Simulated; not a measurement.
`[F][Y]([Cl])[Cl]` + NH₃ → `[NH2][Y]([F])[Cl]` + HCl at 400 K and 1 bar (ligand exchange at a Y–Cl bond).

Gas-phase electronic energies from the program, PBE0-D4/def2-TZVP geometries. CCSD(T)/CBS adds triple-zeta CCSD(T) − MP2 to the extrapolated MP2 energy (def2 sets, frozen cores). This one scheme is used for every species. Elements past krypton have def2 core potentials. For Y outer-core shells are correlated without core-valence functions, which leaves a few kJ/mol of doubt a bond. Each species was taken in one conformer, which may not be the lowest.

| species | CCSD(T)/CBS energy (Eh) | H − E (kJ/mol) | S (J/(mol·K)) |
| --- | --- | --- | --- |
| `[F][Y]([Cl])[Cl]` | -1057.86408 | 35.5 | 372.2 |
| NH₃ | -56.50880 | 104.2 | 203.1 |
| `[NH2][Y]([F])[Cl]` | -653.94368 | 100.4 | 382.2 |
| HCl | -460.38127 | 29.6 | 195.4 |

H − E and S are ideal-gas, rigid-rotor, harmonic terms from PBE0-D4/def2-TZVP, for one conformer and one mirror image of each species. 1 Eh = 2625.50 kJ/mol, R = 8.31446 J/(mol·K).

Q: By hand: ΔE, ΔH, ΔS and ΔG.

A: ΔE = (-653.94368) + (-460.38127) − (-1057.86408) − (-56.50880) = 0.04793 Eh = 125.8 kJ/mol. Δ(H − E) = 100.4 + 29.6 − 35.5 − 104.2 = -9.7, so ΔH = 116.1 kJ/mol. ΔS = 382.2 + 195.4 − 372.2 − 203.1 = 2.3 J/(mol·K). ΔG = 116.1 − 400 × (2.3)/1000 = 115.2 kJ/mol.

Q: By hand: the equilibrium constant, and the temperature at which ΔG would vanish if ΔH and ΔS stayed fixed.

A: log₁₀ K = −ΔG/(RT ln 10) = -15.0. ΔG = 0 at ΔH/ΔS = 50478 K, far beyond where these terms or the molecules hold.

The number of gas molecules stays the same, so ΔS is small and ΔH decides. A doubt of 5 kJ/mol in ΔE shifts log₁₀ K by 0.7 here. Other conformers and mirror images would add mixing entropy, several J/(mol·K) or more a flexible species. Modes under 60 cm⁻¹, often nearly free rotors, make the harmonic entropy too high. These are equilibria of isolated gas molecules and say nothing of rates. Largest T1 diagnostic: 0.013 (customary marks: 0.02 for closed shells, 0.045 for open ones).

Wall times of runs on species here (2 to 6 atoms): PBE0-D4/def2-TZVP relaxation (4 runs), 0.65 to 27 s each; PBE0-D4/def2-TZVP vibrational analysis (4 runs), 1.5 to 70 s each. They ran on 2 to 4 threads of AMD EPYC 7R13 or Arm Neoverse V2 (where recorded). Some hosts were shared, and the program was a development build.
